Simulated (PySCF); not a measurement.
Isomers of C4H14GaN, from PySCF 2.14.0, PBE0-D3(BJ)/def2-SVP geometry optimisation, gas phase. One conformer each, no zero-point energy, no frequencies.

Task: Which is lower in electronic energy at this level?
A. `[CH3:1][CH2:2][N+:3]([CH3:4])([CH3:5])[GaH3-:6]` with C1–C2–N3–C4 177°: A = 2715, B = 1645, C = 1334 MHz, dipole 4.82 D
B. `[CH3:1][CH2:2][CH2:3][N@H+:4]([CH3:5])[GaH3-:6]` with C1–C2–C3–N4 180°, C2–C3–N4–C5 -171°: A = 3043, B = 1172, C = 899.5 MHz, dipole 5.00 D

Result: B. That is `CCC[N@H+](C)[GaH3-]`, 5.3 kcal/mol below the other.

```csv
SMILES,mapped SMILES,E (Eh),relative (kcal/mol),relative (kJ/mol),dipole (D)
CCC[N@H+](C)[GaH3-],[CH3:1][CH2:2][CH2:3][N@H+:4]([CH3:5])[GaH3-:6],-2139.54640,0.0,0.0,5.00
CC[N+](C)(C)[GaH3-],[CH3:1][CH2:2][N+:3]([CH3:4])([CH3:5])[GaH3-:6],-2139.53796,5.3,22.2,4.82
```

As drawn, the lower has an N–H bond, which the higher lacks.

Of two timed runs behind this (PBE0-D3(BJ)/def2-SVP geometry optimisation; inputs of 20 atoms), the shorter took 2.2 min of wall time and the longer 3.4 min, on one thread of Intel Xeon Platinum 8259CL (where recorded). Some hosts were shared, so the times are rough.
